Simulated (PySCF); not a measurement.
Species: C5H7F2NOSi.
SMILES with atom numbers: `[N:1]#[C:2][C@:3]1([CH:4]([F:5])[F:6])[CH2:7][O:8][SiH2:9][CH2:10]1` (hydrogens: H11 on C4; H12, H13 on C7; H14, H15 on Si9; H16, H17 on C10)

The closed-shell ground state was solved at several levels (PySCF, density fitting, gas phase, non-relativistic). One conformer (not necessarily the lowest) at the PBE0-D3(BJ)/def2-SVP geometry, without solvent, vibrations or thermal averaging.

```csv
level,basis functions,HOMO (eV),LUMO (eV),gap (eV),dipole (D)
B3LYP/def2-SVPD,269,-8.32,-0.49,7.83,3.56
KT2/pcSseg-1,212,-7.09,-1.10,5.99,3.45
```

Problem. What might PBE0/pcSseg-1 (212 basis functions) give for the same quantities?

Solution. HOMO -8.50 eV, LUMO -0.06 eV, gap 8.44 eV, dipole 3.60 D.

Problem. Over all these levels, which gives the widest orbital gap and which the narrowest?

Solution. PBE0/pcSseg-1 (global hybrid, 25 % exact exchange) has the widest, 8.44 eV, and KT2/pcSseg-1 (GGA) the narrowest, 5.99 eV. The two share the basis. From the narrowest to the widest the HOMO moves by -1.41 eV and the LUMO by +1.04 eV.

Problem. How far do the dipole and the HOMO energy spread over the levels?

Solution. The dipole runs from 3.45 to 3.60 D (mean 3.54 D) and the HOMO from -8.50 to -7.09 eV.

Wall-clock times with 17 atoms in the input: PBE0/pcSseg-1 NMR shielding, 45 s; KT2/pcSseg-1 NMR shielding, 61 s; TDDFT B3LYP/def2-SVPD, 10 min. They ran on one thread of Arm Neoverse V1. Each time covers all that its run computed. The hosts were shared with other jobs.
